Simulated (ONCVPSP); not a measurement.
Reading a pseudo-wave (thorium)

Columns: radius, all-electron u(r) and pseudo u(r) of the 6s shell (level -46.50 eV) of thorium in the configuration [Xe] 4f14 5d10 6s2 6p6 6d2 7s1.75 7p0.25; LDA (Perdew-Zunger), scalar-relativistic, ONCV scheme, ONCVPSP 4.0.1.

| r (bohr) | all-electron | pseudo |
| --- | --- | --- |
| 0.168 | -0.0020 | 0.0948 |
| 0.335 | 0.1750 | 0.2017 |
| 0.503 | -0.4919 | 0.3286 |
| 0.670 | -0.4190 | 0.4708 |
| 0.838 | 0.0773 | 0.6170 |
| 1.005 | 0.5540 | 0.7467 |
| 1.172 | 0.8528 | 0.8417 |
| 1.340 | 0.9739 | 0.8888 |
| 1.508 | 0.9666 | 0.8827 |
| 1.675 | 0.8853 | 0.8295 |
| 1.842 | 0.7700 | 0.7421 |
| 2.010 | 0.6455 | 0.6354 |
| 2.178 | 0.5272 | 0.5250 |
| 2.345 | 0.4230 | 0.4228 |
| 2.512 | 0.3345 | 0.3345 |
| 2.680 | 0.2612 | 0.2612 |
| 2.848 | 0.2022 | 0.2022 |
| 3.015 | 0.1556 | 0.1556 |
| 3.182 | 0.1191 | 0.1191 |
| 3.350 | 0.0906 | 0.0906 |
| 3.518 | 0.0686 | 0.0686 |
| 3.685 | 0.0519 | 0.0519 |
| 3.852 | 0.0391 | 0.0391 |
| 4.020 | 0.0294 | 0.0294 |
| 4.188 | 0.0220 | 0.0220 |
| 4.355 | 0.0165 | 0.0165 |

Task: How many radial nodes do the two functions have?

Result: The all-electron 6s function has n − l − 1 = 5 (the table is too coarse to show those close to the nucleus); the pseudo-wave has 0, since the states of the same l below it are removed with the core.

Task: At about which radius was the pseudo-wave matched?

Result: 2.50 bohr, where the columns begin to agree (steps of 0.17 bohr).

Task: Is the pseudo-wave norm-conserving?

Result: Yes: the ONCV scheme keeps the norm inside the radius equal to the all-electron one, which fixes the energy derivative of the logarithmic derivative at the level.

The ONCVPSP run behind this took 11 s of wall time on one thread (processor not recorded).
